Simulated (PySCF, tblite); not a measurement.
Isomers of CH10O2PSi3 (doublet state). All values are computed: GFN2-xTB (tblite) harmonic vibrations without scaling, gas phase. Against measured fundamentals such values can be off by several per cent, at times by over 20. Modes of hydrogen on phosphorus and silicon can be 10 to 20 % off. One conformer each. Open shells enter through the occupations alone, without spin polarisation, and single modes of such species can be off by tens of per cent.

Electronic energies: B3LYP/pcH-1 single points on the GFN2-xTB geometries (PySCF, gas phase).

```csv
SMILES,"electronic energy, lowest = 0 (kcal/mol)"
O[CH]O[SiH2]P([SiH3])[SiH3],48.1
[SiH3]O[SiH2]CO[SiH]P,7.9
[SiH3]O[SiH2][CH]O[SiH2]P,10.5
[SiH3]O[SiH2]CO[SiH2][PH],0.0
```

Problem. How do GFN2-xTB zero-point energies change the relative energies?

Solution. 
```
                     SMILES  ZPE (kcal/mol)  of it from modes above 1550 cm⁻¹  electronic (kcal/mol)  with ZPE, lowest = 0 (kcal/mol)  lowest mode (cm⁻¹)  rings
  [SiH3]O[SiH2]CO[SiH2][PH]            63.2                              34.0                    0.0                              0.0                  19      0
      [SiH3]O[SiH2]CO[SiH]P            63.7                              34.3                    7.9                              8.4                  26      0
  [SiH3]O[SiH2][CH]O[SiH2]P            60.9                              33.2                   10.5                              8.2                  19      0
O[CH]O[SiH2]P([SiH3])[SiH3]            61.9                              35.0                   48.1                             46.9                  23      0
```

The zero-point energies span 2.8 kcal/mol, from `[SiH3]O[SiH2][CH]O[SiH2]P` to `[SiH3]O[SiH2]CO[SiH]P`. The lowest isomer stays, but the order above it changes.

Problem. And how do the electronic energies of GFN2-xTB itself compare?

Solution. `[SiH3]O[SiH2]CO[SiH2][PH]` 0.0; `[SiH3]O[SiH2]CO[SiH]P` 8.8; `[SiH3]O[SiH2][CH]O[SiH2]P` 15.8; `O[CH]O[SiH2]P([SiH3])[SiH3]` 75.8 kcal/mol, lowest = 0. Against the energies above, taken from the same isomer `[SiH3]O[SiH2]CO[SiH2][PH]`, the largest difference is 27.7 kcal/mol.

Wall time of the runs with 17 atoms in the input: PySCF (4 runs), 2 to 2.7 min each. They ran on one thread of various Arm Neoverse and Intel Xeon processors. The times give a sense of scale. The hosts were shared with other jobs, which can slow a run.
